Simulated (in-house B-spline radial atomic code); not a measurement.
## Ionising U4+ with different functionals

Computed with a radial B-spline atomic code at the basis-set limit: scalar-relativistic (spin-free X2C) Hamiltonian, Fermi nucleus of rms radius 5.8571 fm, spin-polarised at highest spin, spherical fractional occupations for the functionals, and exact exchange of hybrids averaged over the configuration. The ionisation energy is the difference of two self-consistent energies, [Rn] 5f2 → [Rn] 5f1, without Breit or QED terms; ε is the level of the shell that loses the electron (its least bound occupied spin orbital). There is no spin-orbit coupling in this Hamiltonian.

```json
{"method": "PBE0", "rung": "global hybrid", "ΔSCF (eV)": "47.38", "-ε(5f) (eV)": "42.13"}
{"method": "B3LYP", "rung": "global hybrid", "ΔSCF (eV)": "47.38", "-ε(5f) (eV)": "41.68"}
{"method": "TPSSh", "rung": "global hybrid", "ΔSCF (eV)": "47.39", "-ε(5f) (eV)": "40.82"}
{"method": "BHandHLYP", "rung": "global hybrid", "ΔSCF (eV)": "46.79", "-ε(5f) (eV)": "43.79"}
{"method": "r2SCAN0", "rung": "global hybrid", "ΔSCF (eV)": "47.12", "-ε(5f) (eV)": "41.93"}
{"method": "B97-1", "rung": "global hybrid", "ΔSCF (eV)": "47.40", "-ε(5f) (eV)": "41.78"}
{"method": "HSE06", "rung": "range-separated hybrid", "ΔSCF (eV)": "47.34", "-ε(5f) (eV)": "41.68"}
{"method": "wB97X", "rung": "range-separated hybrid", "ΔSCF (eV)": "47.21", "-ε(5f) (eV)": "44.60"}
{"method": "CAM-B3LYP", "rung": "range-separated hybrid", "ΔSCF (eV)": "47.27", "-ε(5f) (eV)": "43.52"}
{"method": "LC-wPBE", "rung": "range-separated hybrid", "ΔSCF (eV)": "47.43", "-ε(5f) (eV)": "45.04"}
```

Q: Among the functionals, which spreads more, the ΔSCF values or the orbital energies?

A: The orbital energies: ΔSCF values span about 0.63 eV and the orbital energies 4.21 eV; here energy differences depend much less on the functional than eigenvalues do.

Q: How do they compare with the NIST value?

A: NIST lists 46 eV ± 1.9 (tabulated theory, ground level to ground level). Errors run from +0.79 to +1.43 eV; all lie within about twice that uncertainty, so the table can't rank the methods.

Timing: 10 timed runs behind this needed 1.3 to 9.1 s of wall time each (median 1.6 s), on one thread (processor not recorded).
